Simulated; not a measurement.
Values are calculated unless marked as measured or tabulated.
Species: the uranium ion U77+. Configuration: [Ne] 3s2 3p3. Code: a radial shooting solver on a logarithmic mesh with Libxc functionals. Model: scalar-relativistic Kohn-Sham, PBE, spin-polarised, spherical densities, finite nucleus; open shells are filled with parallel spins first (spin-orbit coupling, left out, can overturn this in heavy ions); Fermi nuclear charge, rms radius 5.8571 fm.

Normalised radial functions P(r) = r R(r), r in bohr:

```
   r/bohr * 3s up, o 3s down, + 3p down (the largest magnitude, 3.07, reaches the edge; | marks zero, & curves that meet)
 0.001773                             |+     &
   0.0022                             |+      &
 0.002709                             |+       &
 0.003362                             |+        &
 0.004173                             | +       &
 0.005138                             |  +       &
 0.006377                             |   +     &
 0.007914                             |    +   &
 0.009744                             |     + &
  0.01209                             |    &  +
  0.01501                             |&         +
  0.01863                         &   |            +
  0.02293                    &        |              +
  0.02846               &             |               +
  0.03533             &               |               +
  0.04349              &              |            +
  0.05398                   &         |     +
    0.067                          +  &
  0.08249                +            |           &
   0.1024       +                     |                     &
   0.1271   +                         |                          &
   0.1577     +                       |                       &
   0.1942            +                |                &
    0.241                    +        |        &
   0.2991                         +   |  &
   0.3682                            +|&
    0.457                             &
```

3s up: eigenvalue -11482.6 eV, 2 radial nodes at r = 0.0156, 0.0671 bohr, <r> = 0.138 bohr, 90 % of the charge inside 0.202 bohr. 3s down: eigenvalue -11433.8 eV, 2 radial nodes at r = 0.0156, 0.0671 bohr, <r> = 0.139 bohr, 90 % of the charge inside 0.202 bohr. 3p down (empty): eigenvalue -10390.1 eV, 1 radial node at r = 0.0631 bohr, <r> = 0.140 bohr, 90 % of the charge inside 0.208 bohr.

Run time: the calculation behind this needed 0.11 s on one thread (processor not recorded).
